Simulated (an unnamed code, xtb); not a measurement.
**Two isomers of GeH5Si2**

Structure a: `[SiH]1[SiH2][GeH2]1`, a doublet. Structure b: `[SiH2]1[SiH2][GeH]1`, a doublet. Both are isolated molecules in the gas phase, relaxed with PBE0-D3(BJ)/def2-SVP.

a (Å):

| atom | x (Å) | y (Å) | z (Å) |
| --- | --- | --- | --- |
| Ge | 0.5248 | -0.4924 | 1.8227 |
| Si | 1.6075 | -1.3441 | -0.1032 |
| Si | 2.4761 | 0.6040 | 0.8036 |
| H | 2.5066 | -2.3808 | 0.5340 |
| H | 3.8185 | 0.6996 | 1.4493 |
| H | 2.0353 | 1.9250 | 0.2671 |
| H | 0.5728 | -1.2139 | 3.1780 |
| H | -0.6875 | 0.4461 | 1.7207 |

b (Å):

| atom | x (Å) | y (Å) | z (Å) |
| --- | --- | --- | --- |
| Ge | -0.1128 | -0.2533 | 0.7923 |
| Si | 1.8599 | -1.4135 | 1.4425 |
| Si | 1.8019 | 0.9952 | 1.4525 |
| H | 2.7033 | -2.2068 | 0.5001 |
| H | 2.0123 | -1.9013 | 2.8451 |
| H | 1.9308 | 1.4780 | 2.8592 |
| H | 2.6061 | 1.8361 | 0.5171 |
| H | 0.0662 | -0.2430 | -0.7646 |

Energies in hartree; the thermal terms are from PBE0-D3(BJ)/def2-SVP harmonic frequencies (ideal gas, rigid rotor, one conformer each, 298.15 K, 1 atm) and include the zero-point energy:

```
                               a            b
E, CCSD(T)/def2-SVP  −2656.087793  −2656.095395
  zero-point energy      0.039599      0.039579
       H(298 K) − E      0.046816      0.046892
       G(298 K) − E      0.009018      0.008867
```

Question: Work out ΔE, ΔE₀, ΔH and ΔG for a → b in kJ/mol (1 Eh = 2625.50 kJ/mol) and the equilibrium ratio [b]/[a].

Answer: 1. ΔE = −2656.095395 − (−2656.087793) = −0.007602 Eh = −19.96 kJ/mol.
2. ΔE₀ = ΔE + ΔZPE = −0.007602 + (−0.000020) Eh = −20.01 kJ/mol.
3. ΔH = ΔE + (+0.000076) Eh = −19.76 kJ/mol.
4. ΔG = ΔE + (−0.000151) Eh = −20.36 kJ/mol, so ΔS = (ΔH − ΔG)/T = +2.0 J/(mol K).
5. kT = 0.9442 mEh, so K = [b]/[a] = exp(−ΔG/kT) = exp(+8.21) ≈ 3.7 × 10^3.

Structure b is favoured at this temperature. An error of 4 kJ/mol in ΔG would change K by a factor of 5. Mirror images and further conformers aren't counted.

As drawn, b has 1 Si–H in place of 1 Ge–H.

Other levels gave ΔE = −21.3 (PBE0-D3(BJ)/def2-SVP); −22.8 (HF/def2-SVP); −19.6 (MP2/def2-SVP) kJ/mol. Open shells are spin-unrestricted. The correlated steps freeze 19 core orbitals; the filled d shell of Ge is correlated, in a basis made for valence electrons. Programs: unnamed code.

The unnamed code was a development build.
